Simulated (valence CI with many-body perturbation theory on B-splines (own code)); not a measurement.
# From CI to CI+MBPT in Th⁴⁰⁺

Computed by relativistic CI+MBPT: four valence electrons over a frozen Dirac-Fock core [Kr] 4d10, a basis of 8 s, 8 p, 9 d, 9 f, 6 g, 3 h, 2 i functions for each j, with the one-electron correlation potential Σ1, the two-electron term Σ2, the three-electron term Σ3, Breit, model QED; selected CI, second order for the rest (own B-spline code, finite nucleus).

The last digits are not significant, and no measured levels were compared; by estimate large intervals hold to a few tenths of a per cent, small ones and those within an open d or f shell to about a per cent. Core correlation moves these levels by up to 7900 cm⁻¹, and in measured spectra 5 to 20 % of such shifts remained as error; rates that hang on mixing are uncertain with them. Only levels of the ground parity were solved; by the run's estimate the other parity begins above the list, which can be wrong where configurations are misplaced.

Each rung adds one term. CI alone is the Dirac-Coulomb CI over the frozen core; QED comes last and gives the full result, which names the levels. Energies are above (4f5/2^4) J=4 on the same rung, in eV.

Levels are named by their leading jj configuration (3d3/2^4 stands for four electrons in 3d with j = 3/2), which in mixed levels can hold well under half, so a name can repeat and another be missing. Letters in brackets count levels of one name in rising energy.

```
                    Level  CI alone
            (4f5/2^4) J=2     5.671
  (4f5/2^3 4f7/2) J=5 [a]     9.115
  (4f5/2^3 4f7/2) J=4 [a]    12.809
  (4f5/2^3 4f7/2) J=6 [a]    13.540
  (4f5/2^3 4f7/2) J=1 [a]    13.507
      (4f5/2^3 4f7/2) J=7    15.149
  (4f5/2^3 4f7/2) J=3 [a]    15.149
  (4f5/2^3 4f7/2) J=2 [a]    15.579
      (4f5/2^3 4f7/2) J=8    16.177
  (4f5/2^3 4f7/2) J=3 [b]    16.182
            (4f5/2^4) J=0    16.444
  (4f5/2^3 4f7/2) J=2 [b]    17.090
  (4f5/2^3 4f7/2) J=5 [b]    19.299
  (4f5/2^3 4f7/2) J=4 [b]    21.942
(4f5/2^2 4f7/2^2) J=6 [a]    21.875
(4f5/2^2 4f7/2^2) J=7 [a]    24.034
```

Q: What do these energies become with core correlation, Breit and QED?

A: (4f5/2^4) J=2 5.512 (-0.1593); (4f5/2^3 4f7/2) J=5 [a] 9.098 (-0.0169); (4f5/2^3 4f7/2) J=4 [a] 12.693 (-0.1165); (4f5/2^3 4f7/2) J=6 [a] 13.222 (-0.3184); (4f5/2^3 4f7/2) J=1 [a] 13.515 (+0.0083); (4f5/2^3 4f7/2) J=7 14.591 (-0.5575); (4f5/2^3 4f7/2) J=3 [a] 14.998 (-0.1506); (4f5/2^3 4f7/2) J=2 [a] 15.357 (-0.2228); (4f5/2^3 4f7/2) J=8 15.456 (-0.7209); (4f5/2^3 4f7/2) J=3 [b] 15.961 (-0.2209); (4f5/2^4) J=0 16.073 (-0.3709); (4f5/2^3 4f7/2) J=2 [b] 16.788 (-0.3020); (4f5/2^3 4f7/2) J=5 [b] 18.807 (-0.4925); (4f5/2^3 4f7/2) J=4 [b] 21.489 (-0.4529); (4f5/2^2 4f7/2^2) J=6 [a] 21.697 (-0.1783); (4f5/2^2 4f7/2^2) J=7 [a] 23.629 (-0.4050).

Q: How does the ionisation energy move along the ladder, and which term matters most?

A: CI alone 1808.1, + Σ1 1811.9, + Σ2 1822.5, + Σ3 1822.6, + Breit 1821.9, + QED 1822.1 eV. The largest step is Σ2, 10.6 eV. NIST lists 1830 ± 90 eV (theoretical).

Time and hardware: the calculation behind this took 3.5 min (wall time) on one thread of Intel Xeon 6975P-C (Granite Rapids). The host was shared, so the time is rough.
